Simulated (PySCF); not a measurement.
Al₂Cl₆, neutral, multiplicity 1. Atoms are numbered in the order given.

```xyz
8

Al     0.0000     0.0000     1.6104
Al     0.0000     0.0000    -1.6104
Cl    -1.6312     0.0000     0.0000
Cl     0.0000     1.8335     2.6103
Cl     0.0000    -1.8335     2.6103
Cl     1.6312     0.0000     0.0000
Cl     0.0000     1.8335    -2.6103
Cl     0.0000    -1.8335    -2.6103
```

The structure is a stationary point at B3LYP-D3(BJ)/def2-SVP. The isomer is the one that the SMILES or the coordinates give; other isomers of the formula were not compared.

Level of theory: PBE0/pcSseg-1 (PySCF).

GIAO shieldings, no solvent; atoms alike by connectivity are averaged. δ = σ(ref) − σ: ³⁵Cl against HCl (σ = 945.9 ppm), references at their B3LYP-D3(BJ)/def2-TZVP geometries, non-relativistic (without spin–orbit terms, shifts of atoms bonded to Cl or Br come out too high).

| nucleus | atoms | count | δ (ppm) |
|---|---|---|---|
| ³⁵Cl | Cl3, Cl6 | 2 | 134.3 |
| ³⁵Cl | Cl4, Cl5, Cl7, Cl8 | 4 | 31.6 |
